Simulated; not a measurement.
Fm0.25+, configuration [Rn] 5f12 7s(up 1, down 0.75) (fractional occupations, a model configuration). Calculated with a radial shooting solver on a logarithmic mesh with Libxc functionals: scalar-relativistic Kohn-Sham, PBE, spin-polarised, spherical densities, finite nucleus; open shells are filled with parallel spins first (spin-orbit coupling, left out, can overturn this in heavy ions); Fermi nuclear charge, rms radius 5.89 fm (estimated from 0.836 A^(1/3) + 0.57 fm).

Unscreened Slater integrals over Kohn-Sham orbitals (hartree). They are taken over the spin-up orbitals.

integral      value
F0(7s,7s)   0.24192
F0(7s,5f)   0.30946
G3(7s,5f)  0.015189
F0(7s,6p)   0.30069
G1(7s,6p)  0.029235
F0(5f,5f)   0.82477
F2(5f,5f)   0.40290
F4(5f,5f)   0.26151
F6(5f,5f)   0.19155
F0(5f,6p)   0.63924
F2(5f,6p)   0.27409
G2(5f,6p)   0.17756
G4(5f,6p)   0.13016
F0(6p,6p)   0.56163
F2(6p,6p)   0.30504

Derived for the open shells (J is the average intra-shell exchange parameter used in DFT+U). 5f: F4/F2 = 0.649, F6/F2 = 0.475, J = (286 F2 + 195 F4 + 250 F6)/6435 = 0.03327 hartree.

Run time: the calculation behind this took 0.46 s (wall time) on one thread (processor not recorded).
